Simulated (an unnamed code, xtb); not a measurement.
# Relative energy of two isomers of C3H7NSeSi

Structure I is `C[C@H](C#N)[SiH2][SeH]`, a singlet and structure II is `C[Se][Si@H](C)C#N`, a singlet. Both are isolated molecules in the gas phase, relaxed with B3LYP-D3(BJ)/def2-SVP, each in the lowest conformer that the search found.

Quicker runs give these differences E(II) − E(I): GFN2-xTB +0.657 eV; HF/STO-3G −0.962 eV (at GFN2-xTB geometries); r2SCAN-D4/def2-SVP −0.440 eV (at GFN2-xTB geometries).

Which of the two would you expect CCSD(T)/def2-SVP + ΔMP2/def2-TZVPP electronic energies to favour?

Structure II; the calculation gives E(II) − E(I) = −0.539 eV.

The same difference at several levels:

| level | geometry | E(II) − E(I) (eV) | departure from the last row (eV) | job, with rough time for the two |
| --- | --- | --- | --- | --- |
| GFN2-xTB | GFN2-xTB | +0.657 | +1.196 | optimisation |
| HF/STO-3G | GFN2-xTB | −0.962 | −0.424 | single point, 0.48 s |
| r2SCAN-D4/def2-SVP | GFN2-xTB | −0.440 | +0.099 | single point, 4.3 s |
| B3LYP-D3(BJ)/def2-SVP | B3LYP-D3(BJ)/def2-SVP | −0.367 | +0.172 | optimisation, 68 s |
| HF/def2-SVP | B3LYP-D3(BJ)/def2-SVP | −0.386 | +0.153 | part of the CCSD(T) run |
| MP2/def2-SVP | B3LYP-D3(BJ)/def2-SVP | −0.325 | +0.214 | part of the CCSD(T) run |
| CCSD(T)/def2-SVP | B3LYP-D3(BJ)/def2-SVP | −0.291 | +0.248 | single point |
| CCSD(T)/def2-SVP + ΔMP2/def2-TZVPP | B3LYP-D3(BJ)/def2-SVP | −0.539 |  | single point, 72 s |

As drawn, II has 1 C–Se, 1 C–Si, 2 C–H in place of 2 C–C, 1 Si–H, 1 Se–H.

GFN2-xTB puts the two in the other order. The largest departure from CCSD(T)/def2-SVP + ΔMP2/def2-TZVPP is that of GFN2-xTB, 1.196 eV. The last row adds to CCSD(T) the change of the MP2 difference between the two basis sets, here −0.248 eV, a large step that makes the value less sure.

With thermal terms from frequencies at re-optimised GFN2-xTB minima (ideal gas, soft modes damped towards free rotors, one conformer each, 298.15 K, 1 atm): the zero-point term adds +0.082 eV; ΔH is −0.432 and ΔG −0.503 eV.

The correlated steps freeze 18 core orbitals; the filled d shell of Se is correlated, in a basis made for valence electrons. Run with the unnamed code, xtb 6.7.1; the last row on 4 threads of Arm Neoverse V1 on a shared host.

Wall times with 13 atoms in the input: unnamed code (10 runs), 0.24 to 35 s each. They ran on 4 threads of Arm Neoverse V1. The times give a sense of scale. The machines were shared, so the times are rough. The unnamed code was a development build.
